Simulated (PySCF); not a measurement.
## NMR problem set

One computed conformer, no relativistic terms, equivalent nuclei averaged, no solvent. PBE0/pcSseg-1 with gauge-including orbitals; structure optimised with GFN2-xTB; PySCF 2.14.

Scale: 1H (σref 31.72), 13C (σref 186.93) against TMS (reference shieldings calculated alike). Splittings of carbon signals by F and P are missing where no couplings were computed. Where no couplings were computed, multiplicities follow the n + 1 count of equivalent neighbours, and m marks all less simple cases (inequivalent or close neighbours, rings, F or P nearby). Shifts are as computed. Against solution values, carbons near 30 ppm lie about +3 ppm off and those near 130 ppm about +5 ppm. Of 1211 compounds with measured shifts, 218 miss one by over three times the rms of a fit or turn the order of signals round; such compounds aren't used in these exercises.

(1) C$_{9}$H$_{12}$N$_{2}$. 1H NMR (600 MHz, computed): δ 8.72 (s, 1H), 7.26 (s, 1H), 3.10 (q, 2H), 1.75 (t, 3H), 1.55 (m, 1H), 1.21 (m, 2H), 0.91 (m, 2H). 13C{1H} NMR (computed): δ 164.2, 147.8, 147.6, 130.4, 32.4, 17.3, 15.0, 12.5. What is it?

(2) C$_{5}$H$_{4}$F$_{4}$O$_{2}$. 1H NMR (500 MHz, computed): δ 6.26 (m, 1H), 4.93 (m, 1H), 4.86 (m, 1H), 4.73 (m, 1H). 13C{1H} NMR (computed): δ 169.1 (C), 128.9 (C), 98.1 (CH), 81.8 (CH), 78.8 (CH2). Give a structure.

## Answers

(1) SMILES CCc1cc(C2CC2)cnn1. Rings plus π bonds: 5 (2 rings in the answer). 8 carbon signals for 9 carbons: some carbons are equivalent by symmetry or fast rotation. Carbon types of the structure: 2 × C, 3 × CH, 3 × CH2, 1 × CH3, which accounts for all hydrogens. δC 147.8: aromatic CH next to a ring nitrogen; the adjacent pyridine-type nitrogen withdraws density from it. δC 147.6: substituted aromatic carbon. δC 130.4: aromatic CH; the aromatic region. δH 8.72: hydrogen on an aromatic CH next to a ring nitrogen; ring current plus the neighbouring ring nitrogen.

The data come from this structure; uniqueness wasn't tested.

(2) `FC(OC1=C[C@@H](F)CO1)(F)F`. Rings plus π bonds: 2 (1 ring in the answer). 5 carbon signals for 5 carbons: no two carbons are equivalent. Carbon types of the structure: 2 × C, 2 × CH, 1 × CH2, which accounts for all hydrogens. δC 169.1: alkene carbon bearing oxygen; an sp2 carbon further deshielded by the attached heteroatom. δC 128.9: CF3 carbon; 4 electronegative neighbours deshield it. δC 81.8: β carbon of an enol-ether or enamine type C=C; the O or N lone pair pushes π density onto this β carbon and shields it. δC 78.8: sp3 CH2 bonded to O; the inductive effect lowers its shielding.

This is the structure that produced the data.

Run times: of two timed runs behind this (PBE0/pcSseg-1 NMR shielding; inputs of 15 to 23 atoms), the shorter took 53 s of wall time and the longer 3 min, on one thread (processor not recorded).
